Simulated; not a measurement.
# One step, several reactants

Four-centre ligand exchange: in every member these bonds form or tighten: H–N, N–Si; these break or loosen: H–N, N–Si. Only the spectator groups change.

Gas-phase electronic energies, without zero-point energy, by CCSD(T) at an estimated basis limit (MP2 extrapolated from triple and quadruple zeta, plus CCSD(T) − MP2 in triple zeta); the program, def2-TZVPP and QZVPP, frozen cores, on PBE0-D4/def2-TZVP structures. Extrapolation: Hartree–Fock as exp(−7.88 √X), correlation as X^−2.97. All energies, in kJ/mol, count from the separated reactants, without counterpoise correction; the start and end structures are the complexes reached by relaxing down from the saddle, and deeper ones may exist. Brackets give SMILES, or, where every atom is bracketed, only which atoms are joined. Steps whose reference was doubtful or whose search ended elsewhere are left out.

| reactants | products | start structure | saddle | end structure | saddle by PBE-D4/TZ |
| --- | --- | --- | --- | --- | --- |
| CH₇NSi ([CH3][NH][SiH3]) + NH₃ | SiNH₅ ([NH2][SiH3]) + CH₅N ([CH3][NH2]) | -13.2 | 125.5 | -18.4 | 90.7 |
| SiNH₅ ([NH2][SiH3]) + CH₅N ([CH3][NH2]) | CH₇NSi ([CH3][NH][SiH3]) + NH₃ | -11.8 | ? | -13.1 | 93.0 |
| SiN₂H₆ ([NH2][SiH2][NH2]) + CH₅N ([CH3][NH2]) | CH₈N₂Si ([CH3][NH][SiH2][NH2]) + NH₃ | -20.5 | 103.1 | -23.7 | 69.9 |
| SiN₂H₆ ([NH2][SiH2][NH2]) + Si₂NH₇ ([SiH3][NH][SiH3]) | Si₃N₂H₁₀ ([NH2][SiH2][N]([SiH3])[SiH3]) + NH₃ | -17.4 | 120.3 | -41.0 | 84.0 |

Question: What is the height of the saddle for SiNH₅ ([NH2][SiH3]) + CH₅N ([CH3][NH2])? (To be estimated.)

Answer: Computed: 129.2 kJ/mol relative to the separated reactants, the highest of the series; above its start structure the barrier is 129.2 − (-11.8) ≈ 141.0 kJ/mol.

Question: How do the PBE-D4 saddles lie against the coupled-cluster estimate?

Answer: All lower, by 33.3 to 36.4 kJ/mol.

T1 diagnostic: at most 0.012.

For scale, one of the runs: CCSD(T)/def2-TZVPP, 401 basis functions, launched by `dft run in.yaml --threads 4 --pin off --events-out ev --progress --plain --max-ram 66560MiB --backend cuda --devices 0, --max-vram 37GiB`. Time: 24 s of wall clock on 4 CPU threads of an AMD EPYC 7R13 and a share of one NVIDIA H100; the host was shared. Peak host memory: 0.87 GiB.
